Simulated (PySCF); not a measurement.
Zero-point energy (kcal/mol) of eight silicon and germanium compounds: PBE-D3(BJ) beside PBE0-D3(BJ), computed with PySCF for isolated molecules in the bases named; differences from unrounded values. The eight are the first of their class met in an unordered collection, after screening for sound electronic states; none was chosen by its value. Each level has its own optimised geometry.

| molecule | basis | PBE0-D3(BJ) | PBE-D3(BJ) | difference |
|---|---|---|---|---|
| C2H6F2Si, SMILES C[C@@H](F)[SiH2]F | def2-SVP | 48.94 | 47.24 | -1.69 |
| Si(F)2(Me)(SeH) (CH₄F₂SeSi), SMILES [Si](F)([SeH])(F)C | def2-SVP | 32.35 | 31.30 | -1.05 |
| C₂H₈O₂Si, SMILES C[C@H](O)[SiH2]O | def2-SVP | 64.09 | 61.91 | -2.17 |
| Si(F)2(NH2)2 (F2H4N2Si), SMILES N[Si](N)(F)F | def2-SVP | 37.13 | 35.93 | -1.19 |
| N-silylprop-2-yn-1-amine (C3H7NSi), SMILES C#CCN[SiH3] | def2-SVP | 55.98 | 54.00 | -1.98 |
| 2,5-dihydro-1H-silole (C4H8Si), SMILES C1C=CC[SiH2]1 | def2-SVP | 65.69 | 63.48 | -2.20 |
| C2H14Si4, SMILES C([SiH2][SiH2]C[SiH3])[SiH3] | def2-SVP | 86.93 | 84.21 | -2.71 |
| CH₃Cl₂NSi₂, SMILES C1=N[Si](Cl)(Cl)[SiH2]1 | def2-SVP | 26.23 | 25.09 | -1.14 |

PBE-D3(BJ) lies below PBE0-D3(BJ) in 8 and above it in 0 of the eight; the mean signed difference is -1.77 and the largest -2.71 kcal/mol.
